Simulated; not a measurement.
Start from `CSC(C)C` and change one atom or group to get `CC(C)BCl`.

PBE0-D4/def2-TZVP geometries, multiplicity 1. Each molecule was computed in one conformer, which needn't be the lowest.

| property | `CSC(C)C` |
| --- | --- |
| zero-point energy (PBE0-D4/def2-TZVP) / kJ/mol | 348.1 |
| HOMO–LUMO gap (PBE/def2-TZVPP) / eV | 5.05 |
| LUMO energy (ωB97M-V/def2-TZVPP) / eV | 2.50 |
| size of the dipole moment (ωB97M-V/def2-TZVPP) / D | 1.54 |
| size of the dipole moment (PBE/def2-TZVPP) / D | 1.54 |
| size of the dipole moment (B3LYP/def2-TZVPP) / D | 1.55 |

(1) Give the same properties after the change, and the shifts. (Best estimate.)

Results:

(1) The program gave:
```json
{"property": "zero-point energy (PBE0-D4/def2-TZVP) / kJ/mol", "`CC(C)BCl`": "281.4", "shift": "-66.7"}
{"property": "HOMO–LUMO gap (PBE/def2-TZVPP) / eV", "`CC(C)BCl`": "4.62", "shift": "-0.43"}
{"property": "LUMO energy (ωB97M-V/def2-TZVPP) / eV", "`CC(C)BCl`": "0.78", "shift": "-1.72"}
{"property": "size of the dipole moment (ωB97M-V/def2-TZVPP) / D", "`CC(C)BCl`": "1.28", "shift": "-0.26"}
{"property": "size of the dipole moment (PBE/def2-TZVPP) / D", "`CC(C)BCl`": "1.24", "shift": "-0.30"}
{"property": "size of the dipole moment (B3LYP/def2-TZVPP) / D", "`CC(C)BCl`": "1.29", "shift": "-0.26"}
```

With PBE0 the HOMO falls by 1.98 eV and the LUMO falls by 2.17 eV, so the gap narrows by about 0.19 eV. PBE moves the HOMO by -1.85 eV and ωB97M-V by -2.02 eV. The zero-point energy changes by -66.7 kJ/mol with -6 modes. Dipoles are sizes alone; their direction can turn.

B3LYP here is the variant with VWN-RPA as its local correlation; programs differ in this.

Positive LUMOs are unbound, so they and the gaps depend on the basis.

Wall times of runs on species here (13 to 15 atoms): PBE0-D4/def2-TZVPP single point (2 runs), 3.2 to 4.2 s each; B97M-V/def2-TZVPP single point (2 runs), 11 to 12 s each; wB97M-V/def2-TZVPP single point (2 runs), 13 to 16 s each; PBE0-D4/def2-TZVP relaxation (2 runs), 36 to 49 s each; PBE0-D4/def2-TZVP vibrational analysis (2 runs), 3.2 to 4.4 min each. They ran on 4 threads of Arm Neoverse V1. The hosts were shared, so the times are rough. The program was a development build.
